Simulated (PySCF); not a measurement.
Someone meant to run HF/STO-3G in PySCF on C5H13AlO (SMILES CC(C)[O][Al]([CH3])[CH3]), singlet, geometry from GFN2-xTB (such geometries of metal compounds can be far from the true shape).

The PySCF input:
```python
from pyscf import gto, scf

mol = gto.Mole()
mol.atom = '''
Al   -0.09792000    0.50141924    1.18315613
C    -0.80551154   -0.68509344    2.63031368
H    -1.70087429   -1.22275385    2.30551218
H    -1.06728339   -0.13809615    3.53712470
H    -0.07732687   -1.45061954    2.91301206
C     0.16092902    2.47864507    1.34635718
H     1.20598460    2.76089778    1.18984149
H    -0.13549367    2.86543267    2.32241152
H    -0.41657519    3.02219174    0.59309319
O     0.32197567   -0.20914425   -0.24662367
C     0.57727883   -0.78671879   -1.48968187
C     0.40900217    0.25571812   -2.59394843
C    -0.35434283   -1.97690219   -1.71322839
H     1.61882108   -1.14356193   -1.49146852
H     0.64587025   -0.17546140   -3.56314641
H     1.06893275    1.09920765   -2.40620809
H    -0.22974159   -2.69695160   -0.90810866
H    -1.38727974   -1.63525927   -1.71514579
H    -0.13409727   -2.45911436   -2.66208438
'''
mol.basis = 'sto-3g'
mol.verbose = 5
mol.build()

mf = scf.RHF(mol)
mf.kernel()
```

What the program printed (banner, timings and long lists left out):

```
Traceback (most recent call last):
  File "input.py", line 27, in <module>
  File "site-packages/pyscf/gto/mole.py", line 2604, in build
  File "site-packages/pyscf/gto/mole.py", line 2392, in nelec
RuntimeError: Electron number 63 and spin 0 are not consistent
Note mol.spin = 2S = Nalpha - Nbeta, not 2S+1
```

Task: Diagnose this run.

Result: The line of atom 15 (H) was lost. The program stops before any SCF cycle: `RuntimeError: Electron number 63 and spin 0 are not consistent`. Mend: put the missing hydrogen line back.
```diff
+    H    -0.61791606    0.61489941   -2.60174635
```
The mended run converges to -507.53798 Eh.
